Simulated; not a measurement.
Spin states of Ge(Me)3Cl, started from a rough parent molecule geometry. Each multiplicity (1, 3) was relaxed separately from this start (or a copy with other small noise):

```xyz
14

C     -0.6530     1.7305    -0.4672
Ge     0.0032     0.0499     0.4056
C      1.8169    -0.4622    -0.3844
C     -1.2638    -1.3651     0.4397
Cl     0.4742     0.6342     2.4496
H     -0.8707     1.4892    -1.5367
H     -1.5219     2.0936    -0.0431
H      0.1289     2.5334    -0.4872
H      2.3228    -1.1243     0.2909
H      1.6875    -1.0246    -1.3155
H      2.4733     0.4076    -0.5709
H     -1.7962    -1.4544    -0.5545
H     -1.9787    -1.2049     1.1756
H     -0.8226    -2.3029     0.5980
```

Charge 0. Energies are electronic, without zero-point terms. Runs at multiplicity 5 are not shown (unconverged, doubtful or too high), so this orders the listed states alone. The multiplicity alone is fixed; the spatial state is the one that the search reached.

Results with PBE0/def2-TZVP (unrestricted):

```tsv
state	ΔE (kcal/mol)	<S²>	point group	bonding	Hessian
singlet	0.0	0.00	C3v	same bonds, tetrahedral	minimum
triplet	104.6	2.01	C1	separated C3H9Ge + Cl (closest contact Ge···Cl 4.7 Å), [CH3][Ge]([CH3])[CH3].[Cl]	no bound minimum reached, the pieces drift apart
```

- singlet: distances Ge2–C1 1.947 Å, Ge2–C3 1.947 Å, Ge2–C4 1.947 Å, Ge2–Cl5 2.184 Å; angles at Ge2 106, 106, 106, 113, 113, 113°.
- triplet: distances Ge2–C1 1.968 Å, Ge2–C3 1.968 Å, Ge2–C4 1.968 Å; angles at Ge2 110, 110, 110°.

triplet: Which piece holds the spin is not read from the run.
triplet: Distances between the pieces and their soft modes are only loosely converged.
